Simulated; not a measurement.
Values are calculated unless marked as measured or tabulated.
Q: Es XXV, 75 electrons, occupied as [Xe] 4f14 5d7. Code: a radial shooting solver on a logarithmic mesh with Libxc functionals. Model: non-relativistic Kohn-Sham, LDA (Slater exchange, Perdew-Wang correlation), spin-unpolarised, spherical densities, point nucleus; relativity is left out, which matters for an element this heavy. Some entries of the table are withheld. Estimate them.

orbital  occ.  eigenvalue (hartree)  r(max) (bohr)  <1/r> (bohr^-1)
1s          2             -4318.769        0.01014            98.40
2s          2             -778.4353        0.05477            23.41
2p          6             -755.8691        0.04233            23.46
3s          2             -216.9887         0.1473            9.284
3p          6             -205.7513         0.1378            9.256
3d         10             -184.6989         0.1070            9.216
4s          2             -72.23664         0.3176              (1)
4p          6             -66.90398         0.3134            4.216
4d         10                   (2)         0.2995            4.083
4f         14             -42.99873         0.2493            3.882
5s          2             -30.92876         0.6254            2.152
5p          6             -28.63932            (3)              (4)
5d          7             -24.49112         0.6602            1.949

A: 
(1) 4s <1/r> (bohr^-1): 4.284
(2) 4d eigenvalue (hartree): -56.91522
(3) 5p r(max) (bohr): 0.6368
(4) 5p <1/r> (bohr^-1): 2.085

Cost: the run behind this needed 0.1 s of wall time on one thread (processor not recorded).
